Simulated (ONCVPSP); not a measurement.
## Plane-wave convergence, ONCV potential for protactinium (Pa)

- Element: protactinium (Pa)
- Generator: ONCVPSP 4.0.1
- Type: optimised norm-conserving Vanderbilt (ONCV)
- Functional: PBEsol
- Relativity: scalar-relativistic
- Frozen core: [Xe] 4f14
- Valence charge: 23
- Reference configuration: 5d10 5f2 6s2 6p6 6d1 7s1 (charge +1)
- Partial waves: 6s+7s: rc 2.70 bohr, ncon 3, nbas 7, qcut 3.9 1/bohr, 2 projectors; 6p: rc 2.60 bohr, ncon 4, nbas 8, qcut 5.8 1/bohr, 2 projectors, debl 0.4 Ha; 5d+6d: rc 1.45 bohr, ncon 4, nbas 9, qcut 10.4 1/bohr, 2 projectors; 5f: rc 1.75 bohr, ncon 4, nbas 9, qcut 11.5 1/bohr, 2 projectors, debl 4 Ha
- Local potential: polynomial inside 0.95 bohr (lpopt 5, dvloc0 0 Ha)
- Core correction: Teter function fitted to the true core (icmod 2), fcfact 0.65

In the p channel the program set the typed energies aside and used -1.043, 0.250 Ha.

Task: For each optimised wave give the share of its norm inside rc, the residual kinetic energy above qcut (Ha) and the cutoffs (Ha) for errors of 10, 1, 0.1 and 0.01 mHa per electron.

Result:

```json
{"wave": "6s", "norm inside rc": "0.982", "residual KE": "8.3e-06", "10 mHa": "2.2", "1 mHa": "3.0", "0.1 mHa": "6.0", "0.01 mHa": "7.7"}
{"wave": "7s", "norm inside rc": "0.159", "residual KE": "4.4e-05", "10 mHa": "2.1", "1 mHa": "5.0", "0.1 mHa": "7.1", "0.01 mHa": "17.3"}
{"wave": "6p", "norm inside rc": "0.884", "residual KE": "7.4e-08", "10 mHa": "5.1", "1 mHa": "9.7", "0.1 mHa": "12.1", "0.01 mHa": "13.8"}
{"wave": "p projector 2", "norm inside rc": "0.071", "residual KE": "2.4e-07", "10 mHa": "3.2", "1 mHa": "9.1", "0.1 mHa": "12.1", "0.01 mHa": "14.1"}
{"wave": "5d", "norm inside rc": "0.943", "residual KE": "1.7e-06", "10 mHa": "33.8", "1 mHa": "40.6", "0.1 mHa": "46.2", "0.01 mHa": "50.5"}
{"wave": "6d", "norm inside rc": "0.047", "residual KE": "4.1e-07", "10 mHa": "27.1", "1 mHa": "35.6", "0.1 mHa": "42.4", "0.01 mHa": "47.9"}
{"wave": "5f", "norm inside rc": "0.683", "residual KE": "6.3e-09", "10 mHa": "34.5", "1 mHa": "42.3", "0.1 mHa": "48.8", "0.01 mHa": "54.1"}
{"wave": "f projector 2", "norm inside rc": "0.099", "residual KE": "6.1e-08", "10 mHa": "36.2", "1 mHa": "44.9", "0.1 mHa": "51.8", "0.01 mHa": "57.2"}
```

The occupied waves need 42 Ha and 49 Ha for 1 and 0.1 mHa. Note: ghosts flagged at negative energy: s at -360.2 eV, p at -219.1 eV; GHOST(+) flagged for s at 31.5 eV. A true bound ghost makes a file unfit for plane-wave use.

Timing: the ONCVPSP run behind this took 6.7 s on one thread (processor not recorded).
